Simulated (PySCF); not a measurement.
## A survey of ²⁹Si NMR shifts

One averaged value for each set of equivalent atoms, no relativistic terms, single conformer, isolated molecule. GFN2-xTB structure; GIAO PBE0/pcSseg-1 shieldings; PySCF 2.14.0 with density-fitted response routines.

Shieldings were converted by a linear fit to measured shifts: ²⁹Si: δ = 279.94 − 0.822σ (rms 8.9 ppm, 72 shifts, 25.8 ppm with the 6 outliers that the fit left out vs TMS, solution or neat liquid). Occasional misses reach two or three times the rms, and more in compound classes unlike the fitted ones.

**Question.** Give the ²⁹Si shifts of `C[C@@H]1C[SiH2]O[Si@@H](P)O1`, `C[Si@@H]1C[C@H](C[SiH3])[SiH2]1`, `C=C(C)C([SiH3])([SiH3])[SiH3]`, `C[Si@]1([SiH3])CCC[SiH2]1`, `C=C/C([SiH3])=P\C(F)=C(F)F`.

**Answer.** 
```csv
compound,environment,δ (ppm)
[CH3:1][C@@H:2]1[CH2:3][SiH2:4][O:5][Si@@H:6]([PH2:7])[O:8]1,"Si6: silicon bonded to 2 O, P, H, in a 6-membered ring",-18.9
[CH3:1][C@@H:2]1[CH2:3][SiH2:4][O:5][Si@@H:6]([PH2:7])[O:8]1,"Si4: silicon bonded to C, O, 2 H, in a 6-membered ring",-24.4
[CH3:1][Si@@H:2]1[CH2:3][C@H:4]([CH2:5][SiH3:6])[SiH2:7]1,"Si2: silicon bonded to 2 C, Si, H, in a 4-membered ring",-35.0
[CH3:1][Si@@H:2]1[CH2:3][C@H:4]([CH2:5][SiH3:6])[SiH2:7]1,"Si7: silicon bonded to C, Si, 2 H, in a 4-membered ring",-44.6
[CH3:1][Si@@H:2]1[CH2:3][C@H:4]([CH2:5][SiH3:6])[SiH2:7]1,"Si6: silicon bonded to C, 3 H",-69.1
C=C(C)C([SiH3])([SiH3])[SiH3],"silicon bonded to C, 3 H (×3)",-58.8
[CH3:1][Si@:2]1([SiH3:3])[CH2:4][CH2:5][CH2:6][SiH2:7]1,"Si2: silicon bonded to 2 C, 2 Si, in a 5-membered ring",-41.8
[CH3:1][Si@:2]1([SiH3:3])[CH2:4][CH2:5][CH2:6][SiH2:7]1,"Si7: silicon bonded to C, Si, 2 H, in a 5-membered ring",-62.8
[CH3:1][Si@:2]1([SiH3:3])[CH2:4][CH2:5][CH2:6][SiH2:7]1,"Si3: silicon bonded to Si, 3 H",-100.1
C=C/C([SiH3])=P\C(F)=C(F)F,"silicon bonded to C, 3 H",-69.2
```

**Question.** Order these by ²⁹Si shift, lowest first.
A. C[C@@H]1[SiH2]C=C1C#CC=O
B. C=C([SiH3])/C=C/OC(F)F
C. NN[SiH3]

**Answer.** B (-67.5 ppm, silicon bonded to C, 3 H), C (-51.2 ppm, silicon bonded to N, 3 H), A (-38.7 ppm, silicon bonded to 2 C, 2 H, in a 4-membered ring).

Cost: 8 timed runs behind this (PBE0/pcSseg-1 NMR shielding; inputs of 9 to 21 atoms) took 8 s to 1.8 min of wall time each (median 60 s), on one thread of various Arm Neoverse and Intel Xeon processors (where recorded). Some hosts were shared, so the times are rough.
